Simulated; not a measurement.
Consider the redistribution: `C[O][V](=[O])([OH])[OH]` + `[OH][Al]([F])[Br]` → `[O]=[V]([OH])([OH])[OH]` + `C[O][Al]([F])[Br]`.

Calculated with an electronic-structure code (gas phase, PBE0-D4/def2-TZVP geometries, no zero-point term in ΔE). CBS: MP2 limit from def2 TZ/QZ plus the TZ coupled-cluster correction, frozen cores. Functionals use def2-TZVPP. For Br, V outer-core shells are correlated without core-valence functions, which leaves a few kJ/mol of doubt a bond. Scalar relativity is left out up to krypton. One conformer a species, not always the lowest.

| level | ΔE (kcal/mol) |
| --- | --- |
| r2SCAN-D4 | 2.8 |
| ωB97X-V | 1.7 |

(1) What does CCSD(T)/CBS give? (Estimate.)

Largest T1 diagnostic among the species: 0.032, so the coupled-cluster value is less sure than usual.

Results:

(1) The program gave: +2.7 kcal/mol. The listed levels differ from it by 0.1, -1.0 kcal/mol.

In def2-TZVPP, CCSD(T) changes the Hartree–Fock value by +1.9 kcal/mol (the triples alone add +0.6 kcal/mol) and MP2 changes it by +3.3 kcal/mol. Leaving LDA and LC-ωPBE aside and taking each functional with its dispersion term where it has one, the values, not all of them listed here, spread over 1.5 kcal/mol, from BHLYP-D4 to B2PLYP. At CCSD(T), def2-SVP lies +0.9 kcal/mol from the extrapolated value and def2-TZVPP −0.0 kcal/mol.

CCSD(T)/CBS has its own doubt, a few kJ/mol and more with outer-core shells, so smaller differences from it don't rank the levels.

Wall times of runs on species here (5 to 11 atoms): PBE0-D4/def2-TZVPP single point (4 runs), 2.7 to 3.7 s each on 2 to 4 threads, plus one NVIDIA H100 GPU for one of the runs; CCSD(T)/def2-TZVPP single point (4 runs), 2.3 s to 3.3 min each on 2 to 4 threads, plus one NVIDIA H100 GPU for 2 of the runs. They ran on AMD EPYC 7R13 or Arm Neoverse V2 (where recorded). Some hosts and some GPUs were shared, so the times are rough. The program was a development build.
